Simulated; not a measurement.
Computed with an electronic-structure code on PBE0-D4/def2-TZVP structures; ΔE is electronic, products minus reactants. CCSD(T)/CBS is the MP2 limit (def2-TZVPP, def2-QZVPP) plus CCSD(T) − MP2 in def2-TZVPP, frozen cores. DFT in def2-TZVPP. B3LYP here is the variant with VWN-RPA as its local correlation; programs differ in this. HSE06 is defined as in plane-wave codes. Each species was taken in one conformer, which may not be the lowest.

Consider the formal exchange of groups at the Si–C bond: `C=C(F)[SiH2]S` + `S=CS` → `S=C[SiH2]S` + `C=C(F)S`.

`C=C(F)[SiH2]S`:

Z-matrix (Å, degrees):
```
Si
S 1 2.133
C 1 1.874 2 112.1
H 1 1.484 2 110.4 3 -121.2
H 1 1.481 2 106.2 3 117.7
H 2 1.344 1 94.0 3 67.1
F 3 1.355 1 113.9 2 -63.0
C 3 1.323 1 126.8 2 117.3
H 8 1.084 3 121.7 1 179.6
H 8 1.082 3 119.6 1 -0.5
```

`S=CS`:

Z-matrix (Å, degrees):
```
C
S 1 1.613
S 1 1.720 2 128.9
H 1 1.092 2 121.4 3 180.0
H 3 1.347 1 96.2 2 -0.0
```

`S=C[SiH2]S`:

```xyz
8

S     2.104    1.352    0.307
C     1.242    0.152   -0.337
Si   -0.321   -0.512    0.461
S    -1.993   -0.068   -0.792
H     1.553   -0.274   -1.296
H    -0.445    0.082    1.811
H    -0.283   -1.996    0.508
H    -1.858    1.264   -0.663
```

`C=C(F)S`:

Cartesian coordinates in Å:
```
C -0.748 0.254 0.534
C 0.362 0.392 -0.171
F 0.922 1.595 -0.338
S 1.329 -0.807 -1.008
H -1.205 -0.714 0.672
H -1.207 1.125 0.982
H 0.548 -1.844 -0.670
```

| level | ΔE (kJ/mol) |
| --- | --- |
| B97M-V | 45.0 |
| r2SCAN0-D4 | 43.0 |
| HSE06-D4 | 42.8 |
| ωB97X-V | 37.9 |
| B3LYP | 44.0 |
| LC-ωPBE | 36.3 |
| CCSD/def2-SVP | 35.9 |
| CCSD/def2-TZVPP | 33.6 |

**Question.** What does CCSD(T)/CBS give? (Best estimate.)

**Answer.** Computed: +36.3 kJ/mol. The listed levels differ from it by 8.7, 6.7, 6.5, 1.6, 7.7, 0.0, -0.4, -2.7 kJ/mol.

Largest T1 diagnostic among the species: 0.018.

From PBE to PBE0 (25 % exact exchange), in def2-TZVPP and without D4, ΔE moves by −4.4 kJ/mol. Leaving LDA and LC-ωPBE aside and taking each functional with its dispersion term where it has one, the values, not all of them listed here, spread over 9.6 kJ/mol, from ωB97M-V to BLYP-D4.

CCSD(T)/CBS has its own doubt, a few kJ/mol and more with outer-core shells, so smaller differences from it don't rank the levels.

Wall times of runs on species here (5 to 10 atoms): BLYP-D4/def2-TZVPP single point (4 runs), 0.8 to 2.6 s each; CCSD(T)/def2-SVP single point (4 runs), 0.7 to 2.3 s each; r2SCAN0-D4/def2-TZVPP single point (4 runs), 1.7 to 7 s each; wB97M-V/def2-TZVPP single point (4 runs), 3.6 to 14 s each; PBE0-D4/def2-TZVP relaxation (4 runs), 11 to 43 s each; PBE0-D4/def2-TZVP vibrational analysis (4 runs), 35 s to 2.1 min each. They ran on 2 to 4 threads of various AMD EPYC and Arm Neoverse processors. The hosts were shared, and the program was a development build.
